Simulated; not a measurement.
Species: neutral copernicium. Configuration: [Rn] 5f14 6d10 7s2 (a chosen configuration; the ground configuration is not known).

All-electron calculation, scalar-relativistic Kohn-Sham, LDA (Slater exchange, Perdew-Wang correlation), spin-unpolarised, spherical densities, finite nucleus; Fermi nuclear charge, rms radius 6.07 fm (estimated from 0.836 A^(1/3) + 0.57 fm). Program: a radial shooting solver on a logarithmic mesh with Libxc functionals.

Energy parts (hartree):
| part | energy |
|---|---|
| total | -46886.9235 |
| kinetic | 62011.0628 |
| electron-nucleus | -124955.5936 |
| Hartree | 16718.4817 |
| exchange-correlation | -660.8744 |

Orbitals (lengths in bohr, moments of r in powers of bohr; r(90%) holds 90 % of the orbital's charge):
orbital  occ.  eigenvalue (hartree)  r(90%)      <r^4>   <1/r>       <r>
1s          2             -7056.174  0.0187  6.236e-08   186.9  0.009816
2s          2             -1436.199  0.0653  7.589e-06   44.13   0.04122
2p          6             -1079.780  0.0685  9.219e-06   31.37   0.04157
3s          2             -384.6432   0.159  0.0002705   15.72    0.1076
3p          6             -289.5659   0.176  0.0004019   12.28    0.1173
3d         10             -231.6966   0.167  0.0003246   11.04    0.1083
4s          2             -109.5851   0.328   0.005052   6.873    0.2296
4p          6             -78.81904   0.371   0.008229   5.578    0.2579
4d         10             -56.81825   0.392    0.01002   4.988    0.2664
4f         14             -36.37309   0.384   0.009105   4.628    0.2528
5s          2             -28.26134   0.637    0.07288   3.261    0.4528
5p          6             -17.99340   0.742     0.1339   2.661    0.5245
5d         10              -9.98571   0.853     0.2307   2.270    0.5922
6s          2              -5.00332    1.30      1.282   1.478    0.9267
5f         14              -2.67248    1.07     0.5754   1.829    0.7096
6p          6              -2.26004    1.66      3.381   1.131     1.165
7s          2              -0.35095    3.62      74.91  0.5183     2.456
6d         10              -0.30615    2.69      24.27  0.7451     1.752
7p          0              -0.03530    7.21       1281  0.2795     4.553

The highest occupied level is 6d at -8.331 eV. Summed over all electrons, <r^2> = 78.05 bohr^2, which gives a Langevin (diamagnetic) susceptibility term of -61.8 x 10^-6 cm^3/mol. The electron density at the nucleus is 4.034e+07 e/bohr^3 (large components only). The density falls to 0.001 e/bohr^3 at r = 4.29 bohr.

Timing: the calculation behind this took 0.27 s of wall time on one thread (processor not recorded).
